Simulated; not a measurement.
Reactions of `CCCCCC(C)C`.

Isolated molecules relaxed with PBE0-D4/def2-TZVP; ΔE leaves out vibrations. CCSD(T)/CBS adds triple-zeta CCSD(T) − MP2 to the extrapolated MP2 energy (def2 sets, frozen cores). This one scheme is used for every species. Functionals use def2-TZVPP. def2 core potentials past Kr. For Br, Cd outer-core shells are correlated without core-valence functions, which leaves a few kJ/mol of doubt a bond. Scalar relativity is left out up to krypton. One conformer a species, not always the lowest.

```tsv
reaction	PBE0-D4 (kJ/mol)	r2SCAN-D4 (kJ/mol)	CCSD/CBS(def2) (kJ/mol)	HF/CBS(def2) (kJ/mol)
`CCCCCC(C)C` + `[NH2][Cd][OH]` → `CC(C)[O][Cd][NH2]` + `CCCCC`	30	25	37	22
`CCCCCC(C)C` + `CNCO` → `CN(C)CO` + `CCCCC(C)C`	16	14	17	17
`CCCCCC(C)C` + `[OH][AlH][CH2]F` → `C[O][AlH][CH2]F` + `CCCCC(C)C`	56	55	60	43
`CCCCCC(C)C` + tert-butylamine → `CC(C)NC(C)(C)C` + `CCCCC`	34	34	38	39
`CCCCCC(C)C` + `BO` → `BOCCC` + `CCC(C)C`	34	31	36	20
`CCCCCC(C)C` + `O[Si](O)(O)S` → `CCS[Si](O)(O)O` + `CCCC(C)C`	6	6	11	15
`CCCCCC(C)C` + HCl → `CC(C)CCl` + `CCCC`	10	8	14	0
`CCCCCC(C)C` + `N[SiH](O)Br` → `CN[SiH](O)Br` + `CCCCCCC`	43	45	46	34
`CCCCCC(C)C` + `CCC#CCCC` → `CCC#CCCCCC` + `CCCC(C)C`	0	0	0	0
`CCCCCC(C)C` + H₂S → `CCCCCS` + propane	9	10	15	6
```

(1) Give the CCSD(T)/CBS values in the same order. (Best estimate.)

Largest T1 diagnostic: 0.016, for `[NH2][Cd][OH]`.

Results:

(1) The calculation gave: 37, 16, 61, 37, 37, 9, 14, 47, 0, 15 kJ/mol.

Wall times of runs on species here (2 to 26 atoms): PBE0-D4/def2-TZVPP single point (28 runs), 0.2 to 21 s each on 2 to 6 threads, plus one NVIDIA H100 GPU for 12 of the runs; PBE0-D4/def2-TZVP vibrational analysis (14 runs), 1.5 s to 5.1 min each on 2 to 4 threads, plus one NVIDIA H100 GPU for one of the runs. They ran on various AMD EPYC, Arm Neoverse and Intel Xeon processors (where recorded). Some hosts and some GPUs were shared with other jobs. The program was a development build.
